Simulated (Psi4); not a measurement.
Intended: COS, charge -1, doublet, geometry from GFN2-xTB (a state made from the parent by changing its charge; the spin is typed, not shown lowest) (a gas-phase anion, which may not be bound at this level), MP2/def2-SVP (Psi4).

Psi4 was given this input:
```
memory 2 GB

molecule mol {
-1 2
O    -1.64907801   -0.03336150   -0.05941692
C    -0,52949391    0.41701461    0.12119998
S     1.02309922   -0.13969972   -0.01574153
}

set {
  basis def2-svp
  reference uhf
}

energy('mp2')
print_variables()
```

What the program printed (banner, timings and long lists left out):

```
Traceback (most recent call last):
  File "psi4", line 375, in <module>
  File "<string>", line 15, in <module>
  File "site-packages/psi4/driver/molutil.py", line 285, in geometry
  File "site-packages/qcelemental/molparse/from_string.py", line 263, in from_string
  File "site-packages/qcelemental/molparse/from_string.py", line 237, in from_string
  File "site-packages/qcelemental/molparse/from_string.py", line 218, in parse_as_psi4_ish

qcelemental.exceptions.MoleculeFormatError: Unprocessable Molecule remnants under [psi4, xyz, xyz+, psi4+]:
C    -0,52949391    0.41701461    0.12119998

Printing out the relevant lines from the Psithon --> Python processed input file:
    from psi4.driver.wrapper_database import database, db, DB_RGT, DB_RXN
    from psi4.driver.wrapper_autofrag import auto_fragments
    psi4_io = core.IOManager.shared_object()
    core.set_memory_bytes(2000000000)

--> mol = geometry("""
    -1 2
    O    -1.64907801   -0.03336150   -0.05941692
    C    -0,52949391    0.41701461    0.12119998
    S     1.02309922   -0.13969972   -0.01574153
    ""","mol")

!------------------------------------------------------------------!
!                                                                  !
!  Unprocessable Molecule remnants under [psi4, xyz, xyz+, psi4+]: !
! C    -0,52949391    0.41701461    0.12119998                     !
!                                                                  !
!------------------------------------------------------------------!
```

**Question.** Why isn't this the intended calculation, and what should change?

**Answer.** A coordinate of atom 2 has a decimal comma. The program stops before any SCF cycle: `qcelemental.exceptions.MoleculeFormatError: Unprocessable Molecule remnants under [psi4, xyz, xyz+, psi4+]:`. Mend: use a decimal point.
```diff
 -1 2
-O    -1.64907801   -0.03336150   -0.05941692
-C    -0,52949391    0.41701461    0.12119998
-S     1.02309922   -0.13969972   -0.01574153
+O    -1.649078   -0.033362   -0.059417
+C    -0.529494    0.417015    0.121200
+S     1.023099   -0.139700   -0.015742
 }
```
The mended run converges to -510.46109 Eh.
